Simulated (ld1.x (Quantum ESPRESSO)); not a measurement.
**Building the RRKJ potential for antimony (Sb) (PBEsol, scalar-relativistic).**

Input for ld1.x (Quantum ESPRESSO) 7.5:

```
&input
   title='Sb', zed=51., rel=1, dft='PBESOL', iswitch=3,
   config='[Kr] 4d10 5s1.5 5p3.5 5d-2',
   nld=3, rlderiv=1.95, eminld=-3.0, emaxld=5.0, deld=0.02
 /
 &inputp
   pseudotype=2, tm=.false., rho0=0.02, lloc=-1, rcloc=1.10,
   nlcc=.true.,
   file_pseudopw='Sb.UPF', file_wfcaegen='ae.wfc', file_wfcncgen='nc.wfc', file_beta='beta', file_chi='chi'
 /
3
5S  1  0   1.50   0.00  1.45  1.45  0.0
5P  2  1   3.50   0.00  1.80  1.80  0.0
5D  3  2  -2.00   0.30  1.75  1.75  0.0
 &test
   configts(1)='5s1.5 5p3.5'
 /
```

Command:

```bash
ld1.x < Sb.in > Sb.out
```

The program printed (shortened: banner, matrices, multipoles, cross overlaps and the repeated all-electron block are left out):

```
[... start of the log left out ...]
     s(3S/3S) =  1.000000  <r> =   0.3308  <r2> =    0.1251  r(max) =   0.2991
     s(3P/3P) =  1.000000  <r> =   0.3289  <r2> =    0.1255  r(max) =   0.2918
     s(4S/4S) =  1.000000  <r> =   0.7908  <r2> =    0.7073  r(max) =   0.7266
     s(4P/4P) =  1.000000  <r> =   0.8523  <r2> =    0.8294  r(max) =   0.7639
     s(3D/3D) =  1.000000  <r> =   0.3055  <r2> =    0.1107  r(max) =   0.2449
     s(4D/4D) =  1.000000  <r> =   1.0296  <r2> =    1.2530  r(max) =   0.8442
     s(5S/5S) =  1.000000  <r> =   2.2108  <r2> =    5.5639  r(max) =   1.8789
     s(5P/5P) =  1.000000  <r> =   2.8695  <r2> =    9.5665  r(max) =   2.3237

     ------------------------ End of All-electron run ------------------------

     --------------------- Generating NC pseudopotential ---------------------

      Generating local potential from pseudized AE potential:
      Matching radius rcloc =   1.1000

      Local pseudo, rcloc= 1.098 Estimated cut-off energy=    20.69 Ry

      Computing core charge for nlcc:

       r > 1.64 : true rho core
       r < 1.64 : rho core = a sin(br)/r    a=   4.48  b=   1.65

      Integrated core pseudo-charge :   5.69
     Message from routine compute phi:
     negative determinant

      ld=   1.123347 f2ae -2.205263 faenor  0.132004
           0        1244        1243   98.807584428255225

 %%%%%%%%%%%%%%%%%%%%%%%%%%%%%%%%%%%%%%%%%%%%%%%%%%%%%%%%%%%%%%%%%%%%%%%%%%%%%%
     Error in routine compute_chi (1):
     n is too large
 %%%%%%%%%%%%%%%%%%%%%%%%%%%%%%%%%%%%%%%%%%%%%%%%%%%%%%%%%%%%%%%%%%%%%%%%%%%%%%

     stopping ...
```

The run stopped because the Bessel-function wave could not be built (negative determinant in compute_phi), and the routine for χ then failed on it.

The run took about 0.11 s on one core of a shared server CPU.
